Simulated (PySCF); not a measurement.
**Ionisation energy of At²⁺ by level of theory**

At²⁺ [Xe] 4f14 5d10 6s2 6p3 (4S) → At³⁺ [Xe] 4f14 5d10 6s2 6p2 (3P), as a difference of total energies. Computed with PySCF 2.14 in aug-cc-pVDZ-PP with ECP60MDF, with a scalar-relativistic core potential. Correlated levels: valence: 5s2 5p6 5d10 frozen. The calculations carry no spin-orbit coupling.

```json
{"method": "UHF", "ionisation energy (eV)": "28.206"}
{"method": "LDA", "ionisation energy (eV)": "28.833"}
{"method": "PBE", "ionisation energy (eV)": "28.619"}
{"method": "PBE0", "ionisation energy (eV)": "28.728"}
{"method": "r2SCAN", "ionisation energy (eV)": "28.860"}
{"method": "r2SCANh", "ionisation energy (eV)": "28.886"}
{"method": "wB97M-V", "ionisation energy (eV)": "28.565"}
{"method": "M06-L", "ionisation energy (eV)": "28.028"}
{"method": "BLYP", "ionisation energy (eV)": "28.400"}
{"method": "MP2 (valence)", "ionisation energy (eV)": "28.441"}
```

Estimate what SCS-MP2 (valence) gives.

28.358 eV, closest to BLYP among the rows shown.

Estimate what ROHF gives.

28.226 eV, closest to UHF among the rows shown.

Spin-orbit coupling is strong in these open shells (close to jj coupling). The scalar numbers leave it out and a first-order estimate fails, so it can dominate the gap to the real levels.

Errors of the correlated levels include the incompleteness of this basis and the frozen core.

For comparison: 26.58 ± 0.05 eV (semi-empirical (NIST evaluation); NIST Atomic Spectra Database, ionization energies).
